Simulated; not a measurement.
The gradient vanishes at this geometry of [GeH2(SiH3)]+.

```xyz
7

Ge     0.6360     1.1017     0.0175
H      2.1777     1.2172    -0.0441
H     -0.0347     2.4945    -0.0441
Si    -0.5706    -0.9883     0.0529
H     -0.6779    -1.1742    -1.4283
H      0.3322    -1.9591     0.7231
H     -1.8627    -0.6918     0.7230
```
Charge +1, spin multiplicity 1.

Question: Minimum or saddle, according to PBE/def2-TZVP, restricted?

Answer: Minimum. Modes (cm⁻¹): 68, 280, 325, 347, 552, 613, 753, 859, 862, 881, 2088, 2126, 2155, 2214, 2242.
